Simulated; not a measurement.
A set of 12 reactions (group exchange), with CCSD(T)/CBS values in kJ/mol:

```json
{"reaction": "`[NH2][Al]([NH2])[SiH2][SiH3]` + `C#COC=O` → `C#[C][Al]([NH2])[NH2]` + `O=CO[SiH2][SiH3]`", "ΔE": "-250.6"}
{"reaction": "`C[Se][SiH2][Se]C` + `BF` → `C[Se]BF` + `C[Se][SiH3]`", "ΔE": "-8.0"}
{"reaction": "`[OH][Ge]([OH])([OH])[Cl]` + `CO/C=C/Cl` → `[OH][Ge]([OH])([Cl])[Cl]` + `CO/C=C/O`", "ΔE": "-9.6"}
{"reaction": "`F[SiH]1[SiH2]S1` + `CN[CH2][AlH][NH2]` → `[NH2][AlH][SiH]1[SiH2]S1` + `CNCF`", "ΔE": "126.0"}
{"reaction": "`C[SiH](F)Br` + `CCS(C)(=O)=O` → `C[Si](C)(F)Br` + `CS(C)(=O)=O`", "ΔE": "-51.7"}
{"reaction": "`CC([SiH3])BF` + `BCl` → `CC([SiH3])BCl` + `BF`", "ΔE": "-3.2"}
{"reaction": "`N#[C][GeH2][SH]` + `C=N[SiH2]C` → `C[SiH2][GeH2][SH]` + `C=NC#N`", "ΔE": "85.8"}
{"reaction": "`C=NB(C)[SiH3]` + `BrCBr` → `[SiH3]C(Br)Br` + `C=NBC`", "ΔE": "-6.7"}
{"reaction": "`O[B](O)[SbH2]` + `ClCI` → `OB(O)CI` + `[Cl][SbH2]`", "ΔE": "-148.9"}
{"reaction": "`N[SiH](F)F` + `C#C/N=C/O` → `N[SiH](F)/N=C/O` + `C#CF`", "ΔE": "183.5"}
{"reaction": "`[OH][GeH2][SH]` + `OCC(O)CF` → `[OH][GeH]([SH])[CH2]F` + `OCCO`", "ΔE": "7.9"}
{"reaction": "`N=[C](Cl)[GeH3]` + `C#CCO` → `O[CH2][GeH3]` + `C#CC(=N)Cl`", "ΔE": "10.1"}
```

Program: an electronic-structure code. Geometries: PBE0-D4/def2-TZVP. ΔE: electronic, gas phase. CCSD(T)/CBS is the MP2 limit (def2-TZVPP, def2-QZVPP) plus CCSD(T) − MP2 in def2-TZVPP, frozen cores. This one scheme is used for every species. Double bonds are as drawn, so ΔE can hold a change between cis and trans. DFT in def2-TZVPP. B3LYP here is the variant with VWN-RPA as its local correlation; programs differ in this. Elements past krypton have def2 core potentials. For Br, Ge, I, Sb, Se outer-core shells are correlated without core-valence functions, which leaves a few kJ/mol of doubt a bond. Scalar relativity is left out up to krypton. One conformer a species, not always the lowest.

(1) Give the mean, mean absolute and largest difference (level minus CCSD(T)/CBS, kJ/mol) for: PBE-D4, r2SCAN-D4, PBE0-D4, ωB97X-V, ωB97M-V, PBE, PBE0, B3LYP, HF/def2-TZVPP, MP2/def2-TZVPP, CCSD/def2-TZVPP, HF/def2-QZVPP, MP2/def2-QZVPP, SCS-MP2/def2-QZVPP. (Estimate.)

The largest T1 diagnostic in the set is 0.016, for `C=NC#N` (customary mark 0.02).

CCSD(T)/CBS is a level of theory with its own doubt, and the functionals carry their triple-zeta basis error, so these figures describe this set and don't rank the functionals.

Results:

(1) Computed: 
```json
{"level": "PBE-D4", "mean": "-2.4", "mean absolute": "14.3", "largest": "47.0"}
{"level": "r2SCAN-D4", "mean": "-2.5", "mean absolute": "7.9", "largest": "-23.2"}
{"level": "PBE0-D4", "mean": "-1.8", "mean absolute": "10.0", "largest": "34.6"}
{"level": "ωB97X-V", "mean": "-0.8", "mean absolute": "4.8", "largest": "13.2"}
{"level": "ωB97M-V", "mean": "-1.3", "mean absolute": "2.9", "largest": "-9.4"}
{"level": "PBE", "mean": "-1.9", "mean absolute": "14.8", "largest": "48.1"}
{"level": "PBE0", "mean": "-1.4", "mean absolute": "10.5", "largest": "35.2"}
{"level": "B3LYP", "mean": "-1.4", "mean absolute": "6.8", "largest": "16.0"}
{"level": "HF/def2-TZVPP", "mean": "-0.4", "mean absolute": "7.4", "largest": "-21.9"}
{"level": "MP2/def2-TZVPP", "mean": "0.9", "mean absolute": "3.8", "largest": "8.4"}
{"level": "CCSD/def2-TZVPP", "mean": "0.3", "mean absolute": "2.1", "largest": "5.7"}
{"level": "HF/def2-QZVPP", "mean": "0.0", "mean absolute": "8.1", "largest": "-23.9"}
{"level": "MP2/def2-QZVPP", "mean": "1.0", "mean absolute": "4.8", "largest": "10.3"}
{"level": "SCS-MP2/def2-QZVPP", "mean": "1.1", "mean absolute": "4.4", "largest": "13.0"}
```

Wall times of runs on species here (4 to 14 atoms): PBE-D4/def2-TZVPP single point (47 runs), 0.4 to 6.5 s each on 2 to 4 threads, plus one NVIDIA H100 GPU for 3 of the runs; r2SCAN-D4/def2-TZVPP single point (47 runs), 0.7 to 11 s each on 2 to 4 threads, plus one NVIDIA H100 GPU for 3 of the runs; wB97X-V/def2-TZVPP single point (47 runs), 0.95 to 18 s each on 2 to 4 threads, plus one NVIDIA H100 GPU for 3 of the runs; CCSD(T)/def2-QZVPP single point (8 runs), 4.8 to 24 s each on 2 threads, plus one NVIDIA H100 GPU for 5 of the runs; PBE0-D4/def2-TZVP relaxation (47 runs), 1.9 s to 5.1 min each on 2 to 4 threads, plus one NVIDIA H100 GPU for 5 of the runs; PBE0-D4/def2-TZVP vibrational analysis (30 runs), 2.1 s to 4 min each on 2 to 4 threads. They ran on various AMD EPYC, Arm Neoverse and Intel Xeon processors (where recorded). Some hosts and some GPUs were shared, and the program was a development build.
